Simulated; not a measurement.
Q: Name a neutral molecule of Al, C, N and H with ideal-gas entropy at 298 K and 1 bar (rigid rotor, harmonic PBE0-D4/def2-TZVP) between 323 and 339 J/(mol·K) and size of the dipole moment (ωB97M-V/def2-TZVPP) between 1.05 and 1.35 D (PBE0-D4/def2-TZVP geometry).

A: `CC[NH][AlH2]` (324 J/(mol·K), 1.20 D); `C=[CH][AlH][NH2]` (337 J/(mol·K), 1.10 D); `C=[N][AlH][NH2]` (328 J/(mol·K), 1.25 D). Other molecules can fit too; these were computed, each in one conformer that needn't be the lowest.

Wall times of runs on species here: PBE0-D4/def2-TZVP vibrational analysis (3 runs), 2 to 3.7 min each. They ran on 2 threads of Arm Neoverse V1. Shared hosts; development build.
